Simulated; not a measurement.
All-electron atom: the rhodium ion Rh2+ in [Ar] 3d10 4s1 4p6 4d7 5s1 (not the ground configuration). All-electron calculation, non-relativistic Kohn-Sham, MS2 meta-GGA, spin-unpolarised, spherical densities, point nucleus; meta-GGA in the generalised Kohn-Sham scheme; relativity is left out, which matters for an element this heavy. Program: a radial shooting solver on a logarithmic mesh with Libxc functionals.

Unscreened Slater integrals over Kohn-Sham orbitals (eV).

integral     value
F0(5s,5s)   9.2563
F0(5s,4d)   11.195
G2(5s,4d)   1.7275
F0(5s,4p)   11.549
G1(5s,4p)  0.77892
F0(5s,4s)   11.635
G0(5s,4s)  0.52527
F0(4d,4d)   18.138
F2(4d,4d)   9.1158
F4(4d,4d)   5.9807
F0(4d,4p)   20.104
F2(4d,4p)   10.041
G1(4d,4p)   12.663
G3(4d,4p)   7.7709
F0(4d,4s)   20.634
G2(4d,4s)   9.4537
F0(4p,4p)   22.843
F2(4p,4p)   12.062
F0(4p,4s)   23.628
G1(4p,4s)   16.183
F0(4s,4s)   24.507

Derived for the open shells (J is the average intra-shell exchange parameter used in DFT+U). 4d: Racah B = F2/49 - 5 F4/441 = 0.1182 eV, C = 35 F4/441 = 0.4747 eV, C/B = 4.01, F4/F2 = 0.656, J = (F2 + F4)/14 = 1.078 eV.

The calculation behind this needed 0.1 s on one thread (processor not recorded).
